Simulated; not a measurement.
One composition, many first guesses: [AlCl(CH3)]+. Multiplicity 1 throughout.

Level of theory: PBE/def2-TZVP, restricted.

```
      start  first stationary point     final structure  point group  ΔE (kcal/mol)
-  --------  ----------------------  ------------------  -----------  -------------
A   bent 90                 minimum  same bonds, linear          C3v            0.0
B  bent 150                 minimum  same bonds, linear          C3v            0.0
C  bent 120                 minimum  same bonds, linear          C3v            0.0
D    linear                 minimum  same bonds, linear          C3v            0.0
```

ΔE is the electronic energy of the final structure above the lowest one found. Bonds are judged by distance (1.2 times the sum of covalent radii, 1.32 for bridging hydrogen, 1.5 where pieces are held stiffly; atoms across a flat four-ring of two O, N, S or halogen bridges, and doubly bridged s-block atoms, are not joined). An optimiser finds the nearest stationary point, so a lower structure may exist.
